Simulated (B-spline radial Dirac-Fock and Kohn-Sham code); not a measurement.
**Auger parameter of seaborgium: the M5 level and its strongest M5-NN line**

Method: multi-electron Dirac-Fock with separately optimised hole states, Breit and Lamb-shift corrections added in first order. Computed with a B-spline atomic structure program. The modified Auger parameter α′ is the binding energy plus the kinetic energy of the Auger electron; it does not depend on the energy zero. For free ions it tends to fall with charge, since less charge screens the final holes.

```tsv
species	configuration	binding 3d5/2 (eV)	Auger line	kinetic (eV)	α′ (eV)
Sg	[Rn] 5f14 6d4 7s2	5299.9	N5N5 J=4	2753.9	8053.8
Sg	[Rn] 5f14 6d3 7s2 7p1	5303.6	N5N5 J=4	2749.8	8053.4
Sg	[Rn] 5f14 6d5 7s1	5298.2	N5N5 J=4	2756.1	8054.3
Sg⁺	[Rn] 5f14 6d3 7s2	5310.3	N5N5 J=4	2741.8	8052.1
Sg²⁺	[Rn] 5f14 6d3 7s1	5319.7	N5N5 J=4	2731.3	8051.1
Sg³⁺	[Rn] 5f14 6d3	5330.0	N5N5 J=4	2720.2	8050.1
Sg⁴⁺	[Rn] 5f14 6d2	5343.6	N5N5 J=4	2705.5	8049.1
Sg⁵⁺	[Rn] 5f14 6d1	5358.2	N5N5 J=4	2690.0	8048.2
Sg⁶⁺	[Rn] 5f14	5373.6	N5N5 J=4	2673.9	8047.5
Sg⁷⁺	[Rn] 5f13	5399.4	N5N5 J=4	2647.4	8046.8
Sg⁸⁺	[Rn] 5f12	5426.3	N5N5 J=4	2620.0	8046.3
```

Cost: of two of the runs behind this, the shorter needed 89 s of wall time and the longer 1.8 min, on one thread of Arm Neoverse N1 or Intel Xeon Platinum 8259CL (Skylake/Cascade Lake). The hosts were shared with other jobs, which can slow a run.
